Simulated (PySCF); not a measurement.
## Relativistic terms along the 18-electron series

Hartree-Fock calculated with PySCF 2.14 for the closed shells 1s1/2, 2s1/2, 2p1/2, 2p3/2, 3s1/2, 3p1/2, 3p3/2, each ion in its own even-tempered s, p basis with a Gaussian nucleus. DC is four-component Dirac-Coulomb; Gaunt and Breit enter at first order (for levels, after relaxing the spinors in their mean field); X2C-1e keeps the bare 1/r₁₂; QED is absent.

```tsv
ion	E(DC) (hartree)	DC − non-relativistic (hartree)	X2C-1e − DC (hartree)	Gaunt (hartree)	Breit (hartree)
V⁵⁺	-942.457	-5.407	0.1122	0.3379	0.3092
As¹⁵⁺	-2150.900	-25.61	0.3609	1.154	1.047
Te³⁴⁺	-5910.619	-180.4	1.541	5.205	4.699
Pm⁴³⁺	-8413.866	-360.1	2.578	8.805	7.947
Ta⁵⁵⁺	-12560.922	-793.4	4.665	15.98	14.43
Pb⁶⁴⁺	-16353.383	-1339	6.963	23.64	21.37
Cm⁷⁸⁺	-23644.936	-2793	12.49	40.83	37.02
Db⁸⁷⁺	-29444.839	-4334	18.11	56.53	51.42
```

Estimate the missing row, Tc²⁵⁺.

The calculation gives E(DC) (hartree) -3882.357; DC − non-relativistic (hartree) -79.69; X2C-1e − DC (hartree) 0.8405; Gaunt (hartree) 2.782; Breit (hartree) 2.515.

With what power of Z does each term grow between Z = 33 and Z = 105?

DC − non-relativistic: 4.43; X2C-1e − DC: 3.38; Gaunt: 3.36; Breit: 3.36. One-electron relativistic terms scale as Z⁴α² at low Z and faster as Zα grows; two-electron ones (picture change, Gaunt, Breit) as Z³α².

Timing: 9 timed runs behind this took 66 s to 2.3 min of wall time each (median 78 s), on one thread of various Arm Neoverse and Intel Xeon processors. The hosts were shared with other jobs, which can slow a run.
